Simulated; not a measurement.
## Molecular dynamics of CH₉GeN

input.yaml

```yaml
crystal:
  periodic: [false, false, false]
  atoms:
    - { symbol: Ge, position_ang: [-0.78981, 1.004808, -0.252254] }
    - { symbol: C, position_ang: [0.589755, -0.718316, 1.324306] }
    - { symbol: H, position_ang: [-1.484554, 1.738648, -1.442771] }
    - { symbol: H, position_ang: [-1.915458, 0.381505, 0.55299] }
    - { symbol: H, position_ang: [0.144987, 2.026832, 0.368949] }
    - { symbol: H, position_ang: [0.591242, -0.69548, -0.434716] }
    - { symbol: "N", position_ang: [0.207786, -0.288723, -1.371497] }
    - { symbol: H, position_ang: [0.441417, 0.011981, 2.131201] }
    - { symbol: H, position_ang: [0.006499, -1.608082, 1.607247] }
    - { symbol: H, position_ang: [1.650382, -1.009852, 1.387133] }
    - { symbol: H, position_ang: [0.912413, 0.102317, -1.978824] }
    - { symbol: H, position_ang: [-0.35466, -0.945439, -1.891463] }
magnetization:
  spin_polarized: true
basis:
  gaussian: { orbitals: def2-SVP }
hamiltonian:
  xc: hf
md:
  timestep: 0.5
  n_steps: 200
  ensemble: nve
  temperature: 100.0
  initial_velocities: maxwell_boltzmann
  seed: 2884
```

Launched with:

```bash
$ dft run input.yaml --threads 2 --pin off --max-ram 3072MiB --backend cpu --events-out ev --progress --plain --runs-dir out
```

It starts at the highest image of a converged band. Of that band: Neighbouring images differ by up to 2.7 eV, so the band resolves the path poorly. A vibrational analysis at the climbing image gives one clearly imaginary mode, 681i cm⁻¹: a first-order saddle point.

Output, in part (one step line in 7, the closing report, with atoms numbered from 0):

```
md step     0: t =     0.00 fs  T =   100.0 K  F+E_penalty+E_count = -59115.77431826 eV  E_kin = 0.129260 eV  conserved = -59115.64505826 eV  (32 SCF iters)
md step     7: t =     3.50 fs  T =    56.0 K  F+E_penalty+E_count = -59115.71706207 eV  E_kin = 0.072403 eV  conserved = -59115.64465899 eV  (26 SCF iters)
md step    14: t =     7.00 fs  T =    44.9 K  F+E_penalty+E_count = -59115.70269286 eV  E_kin = 0.058045 eV  conserved = -59115.64464763 eV  (26 SCF iters)
md step    21: t =    10.50 fs  T =    75.6 K  F+E_penalty+E_count = -59115.74246708 eV  E_kin = 0.097783 eV  conserved = -59115.64468402 eV  (27 SCF iters)
md step    28: t =    14.00 fs  T =   213.3 K  F+E_penalty+E_count = -59115.91864510 eV  E_kin = 0.275664 eV  conserved = -59115.64298142 eV  (26 SCF iters)
md step    35: t =    17.50 fs  T =  1408.0 K  F+E_penalty+E_count = -59117.48235064 eV  E_kin = 1.819983 eV  conserved = -59115.66236718 eV  (26 SCF iters)
md step    42: t =    21.00 fs  T =  1560.9 K  F+E_penalty+E_count = -59117.70180047 eV  E_kin = 2.017672 eV  conserved = -59115.68412877 eV  (26 SCF iters)
md step    49: t =    24.50 fs  T =   668.2 K  F+E_penalty+E_count = -59116.50632264 eV  E_kin = 0.863775 eV  conserved = -59115.64254792 eV  (27 SCF iters)
md step    56: t =    28.00 fs  T =  1479.7 K  F+E_penalty+E_count = -59117.55817789 eV  E_kin = 1.912641 eV  conserved = -59115.64553674 eV  (25 SCF iters)
md step    63: t =    31.50 fs  T =  1135.6 K  F+E_penalty+E_count = -59117.09206835 eV  E_kin = 1.467933 eV  conserved = -59115.62413575 eV  (24 SCF iters)
md step    70: t =    35.00 fs  T =  1475.3 K  F+E_penalty+E_count = -59117.55159777 eV  E_kin = 1.907026 eV  conserved = -59115.64457193 eV  (26 SCF iters)
md step    77: t =    38.50 fs  T =  1491.6 K  F+E_penalty+E_count = -59117.57072948 eV  E_kin = 1.928068 eV  conserved = -59115.64266173 eV  (26 SCF iters)
md step    84: t =    42.00 fs  T =  1508.9 K  F+E_penalty+E_count = -59117.58528066 eV  E_kin = 1.950373 eV  conserved = -59115.63490810 eV  (24 SCF iters)
md step    91: t =    45.50 fs  T =  2076.0 K  F+E_penalty+E_count = -59118.33293823 eV  E_kin = 2.683456 eV  conserved = -59115.64948262 eV  (25 SCF iters)
md step    98: t =    49.00 fs  T =  1388.1 K  F+E_penalty+E_count = -59117.43561823 eV  E_kin = 1.794241 eV  conserved = -59115.64137743 eV  (28 SCF iters)
md step   105: t =    52.50 fs  T =  2453.7 K  F+E_penalty+E_count = -59118.84318903 eV  E_kin = 3.171645 eV  conserved = -59115.67154398 eV  (24 SCF iters)
md step   112: t =    56.00 fs  T =  2393.0 K  F+E_penalty+E_count = -59118.75830448 eV  E_kin = 3.093162 eV  conserved = -59115.66514244 eV  (24 SCF iters)
md step   119: t =    59.50 fs  T =  1268.2 K  F+E_penalty+E_count = -59117.28001293 eV  E_kin = 1.639268 eV  conserved = -59115.64074539 eV  (27 SCF iters)
md step   126: t =    63.00 fs  T =  2400.4 K  F+E_penalty+E_count = -59118.76058593 eV  E_kin = 3.102716 eV  conserved = -59115.65786986 eV  (24 SCF iters)
md step   133: t =    66.50 fs  T =  2104.3 K  F+E_penalty+E_count = -59118.38678215 eV  E_kin = 2.719999 eV  conserved = -59115.66678358 eV  (23 SCF iters)
md step   140: t =    70.00 fs  T =  1463.6 K  F+E_penalty+E_count = -59117.53340991 eV  E_kin = 1.891816 eV  conserved = -59115.64159395 eV  (26 SCF iters)
md step   147: t =    73.50 fs  T =  2038.2 K  F+E_penalty+E_count = -59118.28145124 eV  E_kin = 2.634555 eV  conserved = -59115.64689633 eV  (25 SCF iters)
md step   154: t =    77.00 fs  T =  1684.5 K  F+E_penalty+E_count = -59117.80261959 eV  E_kin = 2.177433 eV  conserved = -59115.62518609 eV  (23 SCF iters)
md step   161: t =    80.50 fs  T =  1732.3 K  F+E_penalty+E_count = -59117.88311404 eV  E_kin = 2.239110 eV  conserved = -59115.64400431 eV  (24 SCF iters)
md step   168: t =    84.00 fs  T =  1637.6 K  F+E_penalty+E_count = -59117.76066716 eV  E_kin = 2.116782 eV  conserved = -59115.64388468 eV  (26 SCF iters)
md step   175: t =    87.50 fs  T =  2013.9 K  F+E_penalty+E_count = -59118.25703179 eV  E_kin = 2.603145 eV  conserved = -59115.65388630 eV  (24 SCF iters)
md step   182: t =    91.00 fs  T =  2109.0 K  F+E_penalty+E_count = -59118.37616993 eV  E_kin = 2.726119 eV  conserved = -59115.65005119 eV  (32 SCF iters)
md step   189: t =    94.50 fs  T =  1443.4 K  F+E_penalty+E_count = -59117.50831688 eV  E_kin = 1.865702 eV  conserved = -59115.64261466 eV  (26 SCF iters)
md step   196: t =    98.00 fs  T =  2523.8 K  F+E_penalty+E_count = -59118.92925389 eV  E_kin = 3.262284 eV  conserved = -59115.66696973 eV  (25 SCF iters)
md step   200: t =   100.00 fs  T =  1827.5 K  F+E_penalty+E_count = -59117.99676907 eV  E_kin = 2.362216 eV  conserved = -59115.63455327 eV  (32 SCF iters)
Total energy: -59117.99676907 eV, -2172.5463096460 hartree
Atom 0 at    -0.925186     1.167571    -0.574117 Å, force     0.240277    -0.507558    -0.975402 eV/Å
Atom 1 at     1.784213    -2.140375     3.506514 Å, force    -6.522199     4.999710     8.574419 eV/Å
Atom 2 at    -1.738405     2.431808    -0.883952 Å, force    -0.091492     0.052249     0.105852 eV/Å
Atom 3 at    -1.796998     0.187350     0.259797 Å, force     0.162264     0.133863    -0.385088 eV/Å
Atom 4 at     0.284493     1.545731     0.273898 Å, force     0.205037     0.033311    -0.034684 eV/Å
Atom 5 at     2.351832    -2.622169     2.989118 Å, force     7.044738    -5.666671    -7.315310 eV/Å
Atom 6 at    -0.356682     0.373057    -2.169575 Å, force    -0.151529     0.240267     1.223706 eV/Å
Atom 7 at     1.422318    -1.197509     3.094416 Å, force    -0.068419    -0.379623    -0.175473 eV/Å
Atom 8 at     0.977954    -2.845994     3.830124 Å, force     0.310031     0.992829    -0.367221 eV/Å
Atom 9 at     2.385221    -1.918378     4.431621 Å, force    -0.764378     0.054122    -0.716821 eV/Å
Atom 10 at     0.482047     0.555804    -2.683240 Å, force     0.049102     0.273792     0.315382 eV/Å
Atom 11 at    -1.010870    -0.113059    -2.733159 Å, force    -0.413434    -0.226292    -0.249361 eV/Å
Dipole moment:     0.024540    -0.013795    -0.147217 e Å
```

The run went to its last step. The conserved energy stayed within 3.3 meV per atom of its start (net change 0.88 meV per atom), so there is no drift, though single steps change it by up to 46 meV in the whole system, a sign of fast motions only just resolved. The kinetic energy rose, since the run started high on the potential surface and went downhill. It ends in pieces (CH4 + GeH5N), so much of that is their flight and rotation, not heat. A run of 0.1 ps of so small a system gives no equilibrium averages. The orbitals were unrestricted but ended closed-shell.

Between its relaxed ends the band would form Ge1–N7, C2–H6 and break Ge1–C2, H6–N7. These pairs go: Ge1–N7 1.98 → 1.87 Å, C2–H6 1.76 → 0.91 Å, Ge1–C2 2.71 → 5.91 Å, H6–N7 1.09 → 6.55 Å. In the last frame they stand as after the step (other bonds may differ from the relaxed reactants and products). These pairs come and go: their bonding changes 16 times, last at 96 of 100 fs, so the outcome isn't settled. It ends as CH4 + GeH5N. Pairs count as bonded within 1.25 times the sum of covalent radii (0.12 Å more for H–H).

Last frame:

```xyz
12
Properties=species:S:1:pos:R:3
Ge -0.925 1.168 -0.574
C 1.784 -2.140 3.506
H -1.738 2.432 -0.884
H -1.797 0.187 0.260
H 0.284 1.546 0.274
H 2.352 -2.622 2.989
N -0.357 0.373 -2.170
H 1.422 -1.198 3.094
H 0.978 -2.846 3.830
H 2.385 -1.918 4.432
H 0.482 0.556 -2.683
H -1.011 -0.113 -2.733
```

Time of the run: 6.2 min on 2 threads of Intel(R) Xeon(R) CPU @ 2.80GHz (Skylake/Cascade Lake) (shared host), peak memory 0.32 GiB.
